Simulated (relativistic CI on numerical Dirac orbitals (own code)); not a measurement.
**Rg⁶⁰⁺: q coefficients and field-shift factors**

Calculated at this level of theory: Dirac-Coulomb-Breit CI, separate exchange-only KLI orbitals for each configuration, derivatives by finite differences, unscaled Slater integrals, QED left out (own radial code, finite nucleus).

Configuration list (outside the closed core [Ar] 3d10 4p6 4d10): 4s2.4f5, 4s2.4f4.5s, 4s2.4f3.5s2, 4s.4f4.5s2, 4f5.5s2. Levels of other configurations are missing.

With x = (α/α₀)² − 1 an excitation energy changes as ω = ω₀ + qx; K = 2q/ω₀ is the relative enhancement. Terms are leading LS components, so labels can repeat. The field-shift factor is F = δν/δ⟨r²⟩ for the transition from the lowest level.

Lowest level 4s2.4f5 4G°_5/2.

```
           Level  ω₀ (cm⁻¹)  q (cm⁻¹)     K  F (GHz/fm²)
 4s2.4f5 4G°_7/2     284243    307200  2.16          107
 4s2.4f5 6H°_5/2     299422    306200  2.05          108
 4s2.4f5 4F°_3/2     308239    305600  1.98          108
 4s2.4f5 4D°_1/2     330582    309000  1.87          111
4s2.4f5 2L°_15/2     331609    290300  1.75          107
 4s2.4f5 2H°_9/2     347759    308600  1.77          113
4s2.4f5 2I°_11/2     361078    303000  1.68          112
4s2.4f5 2K°_13/2     367967    302200  1.64          113
 4s2.4f5 2G°_7/2     392492    322300  1.64          119
 4s2.4f5 2H°_9/2     420314    319000  1.52          121
 4s2.4f5 2D°_5/2     440001    312200  1.42          120
4s2.4f5 2H°_11/2     454365    317500   1.4          123
 4s2.4f5 4P°_3/2     464108    307000  1.32          120
 4s2.4f5 4D°_7/2     580584    327000  1.13          134
 4s2.4f5 6H°_9/2     602672    600600  1.99          213
 4s2.4f5 6F°_5/2     617823    611400  1.98          217
4s2.4f5 4M°_15/2     623242    600600  1.93          216
 4s2.4f5 6F°_7/2     627973    592900  1.89          212
 4s2.4f5 4F°_3/2     631911    612200  1.94          218
4s2.4f5 6H°_11/2     632638    611600  1.93          219
 4s2.4f5 2P°_1/2     635065    604800   1.9          216
4s2.4f5 4M°_17/2     640375    593500  1.85          215
4s2.4f5 4L°_13/2     640450    608900   1.9          219
```

At this charge energies of transitions that change n are usually good to better than 1 %, and those within a shell (Δn = 0) to a few per cent.
